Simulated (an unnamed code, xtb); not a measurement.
Molecule: BaCl, net charge 1, singlet state. SMILES: [Cl][Ba+]

Atoms: Ba1, Cl2. Bonds: Ba1-Cl2.

Optimised bond lengths (Å) and angles (degrees) at several levels: GFN1-xTB with xtb; GFN2-xTB with xtb; HF/def2-TZVP with the unnamed code; PBE/def2-TZVP with the unnamed code; wB97X-V/def2-TZVP with the unnamed code.

```json
[
 {"coordinate": "Ba1-Cl2", "GFN1-xTB": "2.560", "GFN2-xTB": "2.646", "HF/def2-TZVP": "2.643", "PBE/def2-TZVP": "2.577", "wB97X-V/def2-TZVP": "2.585"}
]
```
